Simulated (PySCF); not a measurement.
## Finite-field polarisability of Te+ (tellurium, charge +1)

[Kr] 4d10 5s2 5p3, high-spin 4S determinant. Computed with PySCF 2.14 in x2c-TZVPPall with one added diffuse shell each of s, p, d, f type (9s7p5d3f, 76 functions), with the spin-free X2C one-electron Hamiltonian (Gaussian nucleus). Frozen: [Kr] 4d10. Energy changes in a uniform field (μhartree):

```csv
axis,F (au),HF,MP2,CCSD,CCSD(T)
x,0.003,-100.115,-99.582,-99.662,-99.681
x,0.006,-400.579,-398.453,-398.773,-398.852
```

(1) Derive α along x at CCSD(T) from the two fields.

(2) And the mean polarisability at each level?

Answers

(1) With ΔE = −αF²/2 − γF⁴/24, α = −(16 ΔE(F) − ΔE(2F))/(6F²) = 22.15 bohr³.

(2) HF 22.25, MP2 22.13, CCSD 22.14, CCSD(T) 22.15 bohr³.
